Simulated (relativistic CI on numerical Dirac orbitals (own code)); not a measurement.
## Slater and spin-orbit integrals, Es²¹⁺

These numbers are calculated, not measured: Dirac-Coulomb-Breit CI, separate exchange-only KLI orbitals for each configuration, model QED (radiative potential, 1s self-energy scaled to tabulated hydrogen-like ionisation energies), unscaled Slater integrals (own radial code, finite nucleus).

Slater integrals F^k, G^k are unscaled and averaged over j, outside the closed core [Kr] 4d10 4f14; ζ comes from projecting the Hamiltonian with its Breit term on Σ l·s of the shell.

- 5s²5p⁶5d⁹5f: ζ(5d) = 50016, F^2(5d,5f) = 136390, F^4(5d,5f) = 92576, G^1(5d,5f) = 168930, G^3(5d,5f) = 107770, G^5(5d,5f) = 78408, ζ(5f) = 7140.4 cm⁻¹; <r>(5d) = 0.7005, <r^2>(5d) = 0.5517, <r>(5f) = 0.7934, <r^2>(5f) = 0.7138 (bohr units).
- 5s²5p⁶5d⁹6s: ζ(5d) = 50353, G^2(5d,6s) = 37786 cm⁻¹; <r>(5d) = 0.6989, <r^2>(5d) = 0.5494, <r>(6s) = 1.028, <r^2>(6s) = 1.172 (bohr units).
- 5s²5p⁶5d⁹5g: ζ(5d) = 50281, F^2(5d,5g) = 117500, F^4(5d,5g) = 76507, G^2(5d,5g) = 101150, G^4(5d,5g) = 70823, G^6(5d,5g) = 53447, ζ(5g) = 0.85908 cm⁻¹; <r>(5d) = 0.6995, <r^2>(5d) = 0.5502, <r>(5g) = 0.9632, <r^2>(5g) = 1.05 (bohr units).

Averages of the first 9 configurations, taken without configuration mixing, which lowers the lowest level and can move excited configurations by several eV; other configurations of the list can lie among them:

```json
{"Configuration": "5s²5p⁶5d¹⁰", "Parity": "even", "States": "1", "Average energy above the lowest level (eV)": "0.0"}
{"Configuration": "5s²5p⁶5d⁹5f", "Parity": "odd", "States": "140", "Average energy above the lowest level (eV)": "150.7"}
{"Configuration": "5s²5p⁶5d⁹6s", "Parity": "even", "States": "20", "Average energy above the lowest level (eV)": "135.4"}
{"Configuration": "5s²5p⁶5d⁹5g", "Parity": "even", "States": "180", "Average energy above the lowest level (eV)": "287.4"}
{"Configuration": "5s²5p⁵5d¹⁰5f", "Parity": "even", "States": "84", "Average energy above the lowest level (eV)": "321.6"}
{"Configuration": "5s²5p⁶5d⁹6p", "Parity": "odd", "States": "60", "Average energy above the lowest level (eV)": "191.2"}
{"Configuration": "5s²5p⁶5d⁹6d", "Parity": "even", "States": "100", "Average energy above the lowest level (eV)": "256.2"}
{"Configuration": "5s²5p⁵5d¹⁰5g", "Parity": "odd", "States": "108", "Average energy above the lowest level (eV)": "459.0"}
{"Configuration": "5s5p⁶5d¹⁰5f", "Parity": "odd", "States": "28", "Average energy above the lowest level (eV)": "469.3"}
```

The calculation behind this took 1.3 s (wall time) on one thread of Arm Neoverse N1. The host was shared with other jobs.
